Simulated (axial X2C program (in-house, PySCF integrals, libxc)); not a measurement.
# CnN⁺: from the spin-free to the two-component result

Computed with an in-house relativistic program for diatomic molecules. Spin-free means the one-electron spin-free X2C Hamiltonian; two-component (2c) means X2C with spin–orbit coupling and atomic mean-field two-electron Coulomb and Gaunt terms, so the difference of the two also holds small scalar two-electron terms. Basis: Cn dyall-v2z [12s14p11d8f], N dyall-v2z [6s5p1d] (cores contracted in-house); Gaussian nuclei, density fitting, unrestricted open shells. Masses: Cn 285 u (mass number), N 14.003 u.

Spin-free state: M_S = 1, Λ = 0 (beyond evenly filled blocks: π+α, π-α); fragments Cn+ + N.

```json
{"level": "PBE0", "Re (Å)": "1.958", "ωe (cm⁻¹)": "608.1", "De (eV)": "2.874", "μ (D)": "0.62"}
{"level": "LDA", "Re (Å)": "1.919", "ωe (cm⁻¹)": "660.8", "De (eV)": "3.960", "μ (D)": "0.53"}
{"level": "PBE", "Re (Å)": "1.956", "ωe (cm⁻¹)": "611.2", "De (eV)": "3.351", "μ (D)": "0.65"}
```

Dipoles are positive if N is the positive end and refer to the centre of mass.

Two-component determinant lowest at the distance of the search:

Ω = 1 (⟨Sz⟩ = 0.97, ⟨Lz⟩ = 0.03 at PBE0); fragments Cn+ + N.

```json
{"level": "PBE0", "Re (Å)": "1.934", "ωe (cm⁻¹)": "608.7", "De (eV)": "2.018", "μ (D)": "0.52"}
{"level": "LDA", "Re (Å)": "1.893", "ωe (cm⁻¹)": "667.5", "De (eV)": "3.148", "μ (D)": "0.46"}
{"level": "PBE", "Re (Å)": "1.933", "ωe (cm⁻¹)": "612.5", "De (eV)": "2.576", "μ (D)": "0.56"}
```

Task: From the two tables, how do the constants change at the PBE0 level (2c against spin-free)?

Result: At the PBE0 level Re goes down by 0.024 Å and ωe rises by 0.6 cm⁻¹; De changes by -0.856 eV.

Occupations by symmetry block were frozen at the best pattern of an incomplete PBE0 search. Dissociation energies refer to the lowest single-determinant-based atoms at the same level and basis. Density functionals use the spin component along the axis (collinear). Without a current term, density functionals place determinants with orbital angular momentum somewhat too high. With several unpaired electrons one determinant need not be a pure state. Open-shell Ω = 0 determinants with evenly filled partner blocks cannot be reached by this program, so the Ω shown need not be the lowest component. This is the Ω = 1 component of a π² triplet; the 0⁺ component is not one determinant and can lie lowest.

Time and hardware: 6 timed runs behind this (inputs of 2 atoms) took 2.6 to 11 s of wall time each (median 3.5 s), on one thread of Arm Neoverse V1. The hosts were shared, so the times are rough.
